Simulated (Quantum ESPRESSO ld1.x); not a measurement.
All-electron atom: Am LXXI in [Ar] 3d7 (the NIST ground configuration). All-electron calculation, scalar-relativistic Kohn-Sham, LDA (Slater exchange, VWN5 correlation), spin-polarised, spherical densities, point nucleus; open shells are filled with parallel spins first. Program: ld1.x of Quantum ESPRESSO 7.5.

Unscreened Slater integrals over Kohn-Sham orbitals (hartree). They are taken over the spin-up orbitals.

integral     value
F0(3d,3d)   7.1723
F2(3d,3d)   3.6994
F4(3d,3d)   2.3912
F0(3d,3p)   6.6955
F2(3d,3p)   3.2137
G1(3d,3p)   3.4510
G3(3d,3p)   2.3053
F0(3d,3s)   6.7901
G2(3d,3s)   2.8473
F0(3d,2p)   9.0959
F2(3d,2p)   2.7210
G1(3d,2p)   2.5554
G3(3d,2p)   1.4692
F0(3p,3p)   6.4280
F2(3p,3p)   3.1973
F0(3p,3s)   6.4931
G1(3p,3s)   4.2343
F0(3p,2p)   8.5493
F2(3p,2p)   2.1686
G0(3p,2p)  0.88208
G2(3p,2p)  0.97004
F0(3s,3s)   6.5749
F0(3s,2p)   8.5855
G1(3s,2p)  0.90292
F0(2p,2p)   17.859
F2(2p,2p)   8.3700

Derived for the open shells (J is the average intra-shell exchange parameter used in DFT+U). 3d: Racah B = F2/49 - 5 F4/441 = 0.04839 hartree, C = 35 F4/441 = 0.1898 hartree, C/B = 3.92, F4/F2 = 0.646, J = (F2 + F4)/14 = 0.4350 hartree.

Run time: the calculation behind this took 0.74 s of wall time on one thread (processor not recorded).
